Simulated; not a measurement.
Species: Ne2+. Configuration: [He] 2s2 2p(up 2, down 2) (spins set by hand, not the high-spin state).

All-electron calculation, non-relativistic Kohn-Sham, PBE, spin-polarised, spherical densities, point nucleus. Program: a radial shooting solver on a logarithmic mesh with Libxc functionals.

Energy parts (hartree):
| part | energy |
|---|---|
| total | -126.44936 |
| kinetic | 126.21158 |
| electron-nucleus | -292.68063 |
| Hartree | 51.12867 |
| exchange-correlation | -11.10899 |

Orbitals (lengths in bohr, moments of r in powers of bohr; r(90%) holds 90 % of the orbital's charge):
[
 {"orbital": "1s", "occ.": "2", "eigenvalue (hartree)": "-32.35095", "r(90%)": "0.283", "<1/r>": "9.606", "<r^4>": "0.002959"},
 {"orbital": "2s", "occ.": "2", "eigenvalue (hartree)": "-2.86558", "r(90%)": "1.31", "<1/r>": "1.755", "<r^4>": "1.269"},
 {"orbital": "2p", "occ.": "4", "eigenvalue (hartree)": "-2.01500", "r(90%)": "1.37", "<1/r>": "1.637", "<r^4>": "1.559"}
]

The highest occupied level is 2p at -54.831 eV. Virial ratio -V/T = 2.00188. The density falls to 0.001 e/bohr^3 at r = 2.38 bohr. The electron density at the nucleus is 627.4 e/bohr^3.

Cost: the calculation behind this took 0.18 s of wall time on one thread (processor not recorded).
